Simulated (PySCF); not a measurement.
This PySCF input asks for the NMR shieldings of `C=C1CC[C@@H](Br)[C@H]1B(F)F`, C6H8BBrF2; the geometry comes from GFN2-xTB.

```python
import basis_set_exchange as bse
import numpy as np
from pyscf import gto, dft
from pyscf.prop import nmr

atoms = """
C    -0.239756   -2.070878   -0.959150
C    -0.301972   -0.843444   -0.475370
C    -1.489605   -0.230387    0.223479
C    -0.975863    1.094168    0.791809
C     0.097617    1.488178   -0.212157
Br    1.300130    2.878509    0.469797
C     0.824198    0.178182   -0.537337
B     1.927489   -0.257113    0.530167
F     1.738129   -0.215436    1.829727
F     3.073095   -0.789159    0.165720
H    -1.074127   -2.746236   -0.881083
H     0.639504   -2.444146   -1.453960
H    -1.887184   -0.888334    0.995063
H    -2.283258   -0.051575   -0.506482
H    -1.753387    1.851336    0.884926
H    -0.525844    0.935081    1.772691
H    -0.347402    1.913601   -1.114341
H     1.269478    0.203969   -1.535157
"""
names = dict.fromkeys(["C", "Br", "B", "F", "H"], "pcSseg-1")
basis = {el: gto.basis.parse(bse.get_basis(n, elements=[el], fmt="nwchem")) for el, n in names.items()}
mol = gto.M(atom=atoms, basis=basis, charge=0, verbose=0)
mf = dft.RKS(mol, xc="PBE0")
mf.grids.level = 2
mf.grids.alignment = dft.numint.BLKSIZE   # the property module wants whole blocks of grid points
mf.conv_tol = 1e-9
mf.kernel()

calc = nmr.RKS(mf)   # GIAO
C = mf.mo_coeff
Co = C[:, mf.mo_occ > 0]
resp = mf.gen_response(singlet=True, hermi=2)
def vind(x):   # induced exchange potential for any number of trial vectors
    d = np.einsum("pi,xij,qj->xpq", C, 2 * x.reshape(-1, C.shape[1], Co.shape[1]), Co, optimize=True)
    return np.einsum("xpq,pi,qj->xij", resp(d - d.transpose(0, 2, 1)), C, Co, optimize=True).ravel()
mo1, _ = nmr.rhf.solve_mo1(calc, with_cphf=vind)
sigma = calc.kernel(mo1)
for i, s in enumerate(sigma):   # ppm
    w = np.linalg.eigvalsh((s + s.T) / 2)
    print("%2d %-2s iso %8.1f  s11 %8.1f  s22 %8.1f  s33 %8.1f" % (i, mol.atom_pure_symbol(i), w.mean(), *w))
```

Task: Give the expected output.

Result: 
```
 0 C  iso     71.5  s11    -39.4  s22     92.2  s33    161.6
 1 C  iso     30.1  s11    -79.0  s22     46.5  s33    122.8
 2 C  iso    152.0  s11    127.6  s22    157.0  s33    171.3
 3 C  iso    146.0  s11    115.1  s22    148.2  s33    174.8
 4 C  iso    124.4  s11     87.5  s22    127.8  s33    158.0
 5 Br iso   2183.8  s11   1738.1  s22   1829.4  s33   2983.8
 6 C  iso    138.7  s11    112.4  s22    139.6  s33    164.1
 7 B  iso     77.1  s11     61.6  s22     82.5  s33     87.3
 8 F  iso    252.6  s11     98.3  s22    292.6  s33    366.8
 9 F  iso    238.9  s11     75.5  s22    294.6  s33    346.5
10 H  iso     26.4  s11     23.1  s22     24.6  s33     31.4
11 H  iso     26.3  s11     22.7  s22     24.3  s33     31.8
12 H  iso     29.0  s11     24.8  s22     27.2  s33     35.1
13 H  iso     29.2  s11     24.3  s22     27.7  s33     35.6
14 H  iso     29.4  s11     24.3  s22     28.3  s33     35.6
15 H  iso     29.1  s11     25.4  s22     29.4  s33     32.5
16 H  iso     27.5  s11     22.1  s22     27.5  s33     32.8
17 H  iso     28.6  s11     25.3  s22     27.8  s33     32.6
```

These numbers come from an equivalent density-fitted implementation of the same equations, which agrees with the script to about 0.01 ppm for H and up to a few tenths of a ppm for heavy atoms, so last digits may differ.

Relativistic effects, spin–orbit coupling among them, are left out; they matter for Br and for the light atoms bonded to it.

Size and cost of the density-fitted run: 234 basis functions, 2.1 min wall time on 1 thread of an Arm Neoverse N1, shared host; peak memory 1.1 GiB.
